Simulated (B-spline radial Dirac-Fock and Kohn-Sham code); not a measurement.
# Auger parameter of einsteinium: the M5 level and its strongest M5-NN line

Calculated with an atomic code on a B-spline grid, using relaxed Dirac-Fock hole states (ΔSCF) with Breit and QED corrections and a finite nucleus. The modified Auger parameter α′ is the binding energy plus the kinetic energy of the Auger electron; it does not depend on the energy zero. For free ions it tends to fall with charge, since less charge screens the final holes.

```csv
species,configuration,binding 3d5/2 (eV),Auger line,kinetic (eV),α′ (eV)
Es,[Rn] 5f11 7s2,4375.1,N5N5 J=4,2393.5,6768.5
Es,[Rn] 5f11 6d2,4373.5,N5N5 J=4,2396.9,6770.4
Es⁺,[Rn] 5f11 7s1,4382.3,N5N5 J=4,2385.0,6767.3
Es²⁺,[Rn] 5f11,4390.5,N5N5 J=4,2375.8,6766.3
Es³⁺,[Rn] 5f10,4408.3,N5N5 J=4,2356.1,6764.4
Es³⁺ (Watson 1.6 Å),[Rn] 5f10,4381.5,N5N5 J=4,2383.0,6764.5
Es⁴⁺,[Rn] 5f9,4427.9,N5N5 J=4,2334.9,6762.9
Es⁴⁺ (Watson 1.6 Å),[Rn] 5f9,4392.1,N5N5 J=4,2370.9,6763.0
Es⁴⁺ (Watson 2.4 Å),[Rn] 5f9,4403.9,N5N5 J=4,2358.9,6762.9
Es⁵⁺,[Rn] 5f8,4449.1,N5N5 J=4,2312.6,6761.7
Es⁶⁺,[Rn] 5f7,4471.6,N5N5 J=4,2289.2,6760.8
Es⁷⁺,[Rn] 5f6,4495.4,N5N5 J=4,2264.7,6760.1
```

Cost: 3 of the runs behind this took 60 to 96 s of wall time each, on one thread of various Arm Neoverse and Intel Xeon processors. The hosts were shared with other jobs, which can slow a run.
